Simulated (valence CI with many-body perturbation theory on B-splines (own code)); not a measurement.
Energy levels of Ac⁴⁷⁺

Computed by relativistic CI+MBPT: six valence electrons over a frozen Dirac-Fock core [Kr], radial functions for each j: 7 s, 7 p, 8 d, 6 f, 4 g, 1 h, with the one-electron correlation potential Σ1, the two-electron term Σ2, the three-electron term Σ3, Breit, model QED; selected CI, second order for the rest, scaled by the run's own slope (own B-spline code, finite nucleus).

The last digits are not significant, and no measured levels were compared; by estimate large intervals hold to a few tenths of a per cent, small ones and those within an open d or f shell to about a per cent. Among the levels kept, up to 700 cm⁻¹ of a level comes from second order outside the variational space, and about a tenth of that is noise between levels of different J, which matters for small intervals. The list stops below the first excitations out of the core. Only levels of the ground parity were solved; by the run's estimate the other parity begins above the list, which can be wrong where configurations are misplaced.

Levels 1 to 33 of 33, with energies above the lowest level, (4d3/2^4 4d5/2^2) J=4. "Leading %" is the weight of the configuration and term that name the level; weights of strongly mixed levels are sums over their largest components and can fall short, so below about 35 % the name and the second component can differ from the true leading terms, or belong to a minority configuration. In the jj column 3d3/2^4 stands for four electrons in 3d with j = 3/2. Lifetimes count E1, E2, E3, M1 and M2 decay at the calculated energies, and are blank where another channel may lead or the interval is too uncertain; long ones can be off by a factor of two.

| No. | Configuration | Term | J | E (cm⁻¹) | Leading % | Lifetime | Leading jj | g |
| --- | --- | --- | --- | --- | --- | --- | --- | --- |
| 1 | 4d6 | 3F | 4 | 0 | 41 |  | 4d3/2^4 4d5/2^2 (98 %) | 1.229 |
| 2 | 4d6 | 3P | 2 | 30016 | 37 | 143 s | 4d3/2^4 4d5/2^2 (98 %) | 1.247 |
| 3 | 4d6 | 3P | 0 | 106190 | 57 | 361 ms | 4d3/2^4 4d5/2^2 (96 %) |  |
| 4 | 4d6 | 5D | 3 | 350920 | 58 | 910 ns | 4d3/2^3 4d5/2^3 (98 %) | 1.331 |
| 5 | 4d6 | 5D | 4 | 355800 | 46 | 1.02 μs | 4d3/2^3 4d5/2^3 (98 %) | 1.186 |
| 6 | 4d6 | 5D | 1 | 370410 | 44 | 794 ns | 4d3/2^3 4d5/2^3 (98 %) | 1.244 |
| 7 | 4d6 | 3G | 5 | 389960 | 62 | 4.55 μs | 4d3/2^3 4d5/2^3 (99 %) | 1.130 |
| 8 | 4d6 | 3H | 6 | 392760 | 64 | 12.8 ms | 4d3/2^3 4d5/2^3 (99 %) | 1.101 |
| 9 | 4d6 | 3F | 2 | 415490 | 47 | 1.56 μs | 4d3/2^3 4d5/2^3 (98 %) | 0.997 |
| 10 | 4d6 | 3D | 3 | 422600 | 33 | 2.47 μs | 4d3/2^3 4d5/2^3 (99 %) | 1.066 |
| 11 | 4d6 | 3P | 0 | 453300 | 59 | 90.4 μs | 4d3/2^3 4d5/2^3 (94 %) |  |
| 12 | 4d6 | 3P | 1 | 475350 | 70 | 2.08 μs | 4d3/2^3 4d5/2^3 (98 %) | 1.255 |
| 13 | 4d6 | 1G | 4 | 479210 | 47 | 47.5 μs | 4d3/2^3 4d5/2^3 (98 %) | 1.052 |
| 14 | 4d6 | 3D | 2 | 480940 | 28 | 10.0 μs | 4d3/2^3 4d5/2^3 (96 %) | 1.121 |
| 15 | 4d6 | 3F | 3 | 484140 | 57 | 3.79 μs | 4d3/2^3 4d5/2^3 (99 %) | 1.060 |
| 16 | 4d6 | 5D | 2 | 725550 | 65 | 433 ns | 4d3/2^2 4d5/2^4 (98 %) | 1.431 |
| 17 | 4d6 | 5D | 0 | 736830 | 65 | 388 ns | 4d3/2^2 4d5/2^4 (98 %) |  |
| 18 | 4d6 | 3H | 4 | 752030 | 42 | 547 ns | 4d3/2^2 4d5/2^4 (99 %) | 1.105 |
| 19 | 4d6 | 5D | 3 | 761090 | 34 | 580 ns | 4d3/2^2 4d5/2^4 (97 %) | 1.203 |
| 20 | 4d6 | 3H | 5 | 770910 | 62 | 938 ns | 4d3/2^2 4d5/2^4 (99 %) | 1.090 |
| 21 | 4d6 | 1I | 6 | 786790 | 64 | 1.59 μs | 4d3/2^2 4d5/2^4 (99 %) | 1.052 |
| 22 | 4d6 | 3F | 3 | 795190 | 43 | 841 ns | 4d3/2^2 4d5/2^4 (99 %) | 0.985 |
| 23 | 4d6 | 3D | 1 | 798950 | 51 | 686 ns | 4d3/2^2 4d5/2^4 (97 %) | 0.982 |
| 24 | 4d6 | 1G | 4 | 812950 | 48 | 1.12 μs | 4d3/2^2 4d5/2^4 (98 %) | 1.043 |
| 25 | 4d6 | 3F | 2 | 815960 | 35 | 989 ns | 4d3/2^2 4d5/2^4 (98 %) | 1.050 |
| 26 | 4d6 | 3F | 2 | 862950 | 64 | 629 ns | 4d3/2^2 4d5/2^4 (98 %) | 0.901 |
| 27 | 4d6 | 3F | 4 | 881800 | 61 | 1.02 μs | 4d3/2^2 4d5/2^4 (98 %) | 1.156 |
| 28 | 4d6 | 1D | 2 | 946390 | 74 | 1.14 μs | 4d3/2^2 4d5/2^4 (98 %) | 1.030 |
| 29 | 4d6 | 1S | 0 | 1017200 | 78 | 834 ns | 4d3/2^2 4d5/2^4 (96 %) |  |
| 30 | 4d6 | 3P | 1 | 1129700 | 58 | 270 ns | 4d3/2 4d5/2^5 (99 %) | 1.495 |
| 31 | 4d6 | 1G | 4 | 1182000 | 35 | 400 ns | 4d3/2 4d5/2^5 (98 %) | 1.033 |
| 32 | 4d6 | 3P | 2 | 1201600 | 28 | 415 ns | 4d3/2 4d5/2^5 (98 %) | 1.172 |
| 33 | 4d6 | 3F | 3 | 1210200 | 36 | 438 ns | 4d3/2 4d5/2^5 (98 %) | 1.066 |

The ionisation energy to 4d5 2D_5/2 of the next ion comes out as 2573.5 eV (NIST: 2572 ± 4 eV (theoretical)). All 33 levels together are meant to be complete up to 1404000 cm⁻¹.

Timing: the calculation behind this took 20 min on one thread of Intel Xeon at 2.3 GHz. The host was shared with other jobs.
